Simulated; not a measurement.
Results of a calculation; reference values are marked as such.
Species: Rh II. Configuration: [Kr] 4d8. Level of theory: scalar-relativistic Kohn-Sham, LDA (Slater exchange, Perdew-Zunger correlation), spin-polarised, spherical densities, finite nucleus; open shells are filled with parallel spins first (spin-orbit coupling, left out, can overturn this in heavy ions); Fermi nuclear charge, rms radius 4.4945 fm (a radial shooting solver on a logarithmic mesh with Libxc functionals).

Normalised radial functions P(r) = r R(r), r in bohr:

```
   r/bohr * 4p up (the largest magnitude, 1.09, reaches the edge; | marks zero)
 0.005422                             *
 0.007232                             |*
 0.009646                             |*
  0.01287                             |*
  0.01716                             | *
  0.02289                             |  *
  0.03052                             |    *
  0.04071                             |      *
   0.0543                             |        *
  0.07242                             |        *
   0.0966                             |       *
   0.1278                             |  *
   0.1705                         *   |
   0.2274                 *           |
   0.3032               *             |
   0.4045                      *      |
   0.5394                             |      *
   0.7195                             |                     *
   0.9596                             |                          *
     1.28                             |                     *
    1.707                             |           *
    2.277                             |    *
    3.037                             |*
     4.05                             *
    5.402                             *
    7.205                             *
     9.61                             *
```

4p up: eigenvalue -58.857 eV, 2 radial nodes at r = 0.147, 0.473 bohr, <r> = 1.08 bohr, 90 % of the charge inside 1.61 bohr.

Timing: the calculation behind this needed 0.2 s of wall time on one thread (processor not recorded).
